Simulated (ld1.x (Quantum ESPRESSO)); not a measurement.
# Pseudopotential generation for mendelevium (Md): ultrasoft, PBE, scalar-relativistic.

Input for ld1.x (Quantum ESPRESSO) 7.5:

```
&input
   title='Md', zed=101., rel=1, dft='PBE', iswitch=3,
   config='[Rn] 5f13 6d0 7s1 7p0',
   nld=4, rlderiv=3.40, eminld=-4.0, emaxld=5.0, deld=0.02
 /
 &inputp
   pseudotype=3, tm=.true., lloc=-1, rcloc=0.95,
   nlcc=.true., new_core_ps=.true., rcore=0.70,
   which_augfun='PSQ', rmatch_augfun=1.00,
   file_pseudopw='Md.UPF', file_wfcaegen='ae.wfc', file_wfcncgen='nc.wfc', file_beta='beta', file_chi='chi', file_wfcusgen='us.wfc'
 /
8
7S  1  0   1.00   0.00  2.30  3.15  0.0
7S  1  0   0.00  -0.30  2.30  3.15  0.0
6P  2  1   6.00   0.00  2.50  2.90  0.0
7P  3  1   0.00   0.00  2.50  2.90  0.0
6D  3  2   0.00   0.00  2.50  2.75  0.0
6D  3  2   0.00   2.75  2.50  2.75  0.0
5F  4  3  13.00   0.00  1.00  1.25  0.0
5F  4  3   0.00   0.45  1.00  1.25  0.0
 &test
   configts(1)='5f13 6p6 6d0 7s1 7p0'
 /
```

Command:

```bash
ld1.x < Md.in > Md.out
```

Output (shortened: banner, matrices, multipoles, cross overlaps and the repeated all-electron block are left out):

```
[... start of the log left out ...]
     s(6D/6D) =  1.000000  <r> =   3.0590  <r2> =   11.2492  r(max) =   2.2197
     s(7S/7S) =  1.000000  <r> =   3.4502  <r2> =   13.4045  r(max) =   2.9591
     s(7P/7P) =  1.000000  <r> =   4.9283  <r2> =   27.3142  r(max) =   4.2520

     ------------------------ End of All-electron run ------------------------

     --------------------- Generating US pseudopotential ---------------------

      Generating local potential from pseudized AE potential:
      Matching radius rcloc =   0.9500

      Local pseudo, rcloc= 0.961 Estimated cut-off energy=    27.20 Ry

      Computing core charge for nlcc:

       r > 0.70 : true rho core
      Core charge pseudized with two Bessel functions
      Integrated core pseudo-charge :  31.56
      Wfc-us  7S rcutus= 3.190  Estimated cut-off energy=     4.49 Ry
      Wfc-us  7S rcutus= 3.190  Estimated cut-off energy=     5.20 Ry
      Wfc-us  6P rcutus= 2.886  Estimated cut-off energy=    10.54 Ry
      Wfc-us  7P rcutus= 2.886  Estimated cut-off energy=    19.78 Ry
      Wfc-us  6D rcutus= 2.745  Estimated cut-off energy=    14.97 Ry
      Wfc-us  6D rcutus= 2.745  Estimated cut-off energy=    13.26 Ry
      Wfc-us  5F rcutus= 1.265  Estimated cut-off energy=    98.76 Ry
      Wfc-us  5F rcutus= 1.265  Estimated cut-off energy=   107.26 Ry

     Q pseudized with Bessel functions
     Expected ecutrho=     568.0433 due to l1=  3   l2=  3

 %%%%%%%%%%%%%%%%%%%%%%%%%%%%%%%%%%%%%%%%%%%%%%%%%%%%%%%%%%%%%%%%%%%%%%%%%%%%%%
     Error in routine chargeps (1):
     negative rho
 %%%%%%%%%%%%%%%%%%%%%%%%%%%%%%%%%%%%%%%%%%%%%%%%%%%%%%%%%%%%%%%%%%%%%%%%%%%%%%

     stopping ...
```

The run stopped because the spherical valence density built from the smooth waves and the augmentation charge turned negative at some radius.

The run took about 0.3 s on one core of a shared server CPU.
